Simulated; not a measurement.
AlCl2(vinyl) (C2H3AlCl2). Total charge 0; singlet. Geometry PBE0-D4/def2-SVP, basis def2-TZVP.

```json
{"run": "A", "HOMO (eV)": "-11.28", "LUMO (eV)": "0.47"}
{"run": "B", "HOMO (eV)": "-7.60", "LUMO (eV)": "-2.79"}
{"run": "C", "HOMO (eV)": "-10.79", "LUMO (eV)": "1.53"}
{"run": "D", "HOMO (eV)": "-9.40", "LUMO (eV)": "-0.73"}
{"run": "E", "HOMO (eV)": "-7.18", "LUMO (eV)": "-2.37"}
{"run": "F", "HOMO (eV)": "-7.39", "LUMO (eV)": "-2.53"}
```

LC-ωPBE has ω = 0.4 bohr⁻¹.

Task: The runs used BHLYP, BLYP, HF, LC-ωPBE, LDA (SPW92), PBE. Estimate which is which.

Result: A LC-ωPBE (range-separated); B LDA (SPW92) (0 % exact exchange); C HF (100 % exact exchange); D BHLYP (50 % exact exchange); E BLYP (0 % exact exchange); F PBE (0 % exact exchange). Exact exchange lowers occupied and raises empty levels; among semilocal functionals meta-GGAs tend to open the gap a little, and such runs are hard to tell apart. The gap grows from 4.81 eV (BLYP) to 12.33 eV (HF).

Cost: 6 timed runs behind this (inputs of 8 atoms) took 0.95 to 2.4 s of wall time each (median 1.6 s), on 4 threads of Arm Neoverse V2. Among them: LC-wPBE/def2-TZVP single point, 1.9 s. The hosts were shared with other jobs. The program was a development build.
